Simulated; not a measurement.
The numbers below are computed, except where a source is named.
Question: The table gives one normalised radial function P(r) = r R(r) of Db2+ in [Rn] 5f14 6d2 7s1 (r in bohr). Code: a radial shooting solver on a logarithmic mesh with Libxc functionals. Model: scalar-relativistic Kohn-Sham, exchange-only B88, spin-polarised, spherical densities, finite nucleus; open shells are filled with parallel spins first (spin-orbit coupling, left out, can overturn this in heavy ions); Fermi nuclear charge, rms radius 5.96 fm (estimated from 0.836 A^(1/3) + 0.57 fm).

r         P
0.001219   0.1225
0.001665   0.1401
0.002275   0.1557
0.003108   0.1658
0.004246   0.1651
0.005801   0.1464
0.007925   0.1021
0.01083    0.0266
0.01479   -0.0759
0.02021   -0.1820
0.0276    -0.2406
0.03771   -0.1848
0.05152    0.0153
0.07038    0.2636
0.09616    0.3150
0.1314    -0.0041
0.1795    -0.4165
0.2452    -0.3004
0.3349     0.3705
0.4576     0.6212
0.6251    -0.1297
0.854     -1.0100
1.167     -1.0889
1.594     -0.5986
2.178     -0.1817
2.975     -0.0284
4.064     -0.0019
5.552     0.0000
7.585     0.0000

Which n and l does it have? It may be an empty orbital.

Answer: n = 6, l = 0: the number of nodes gives n - l - 1 = 5, the rise at small r (about r^(l+1), flatter next to the nucleus through relativity) gives l, and the extent must fit the shell. The curve is that of 6s down; the table hardly tells the two spins apart. 6s down: eigenvalue -99.737 eV, 5 radial nodes at r = 0.0118, 0.0506, 0.131, 0.285, 0.601 bohr, <r> = 1.11 bohr, 90 % of the charge inside 1.57 bohr.

Time and hardware: the calculation behind this needed 0.37 s (wall time) on one thread of Arm Neoverse V2. The host was shared with other jobs.
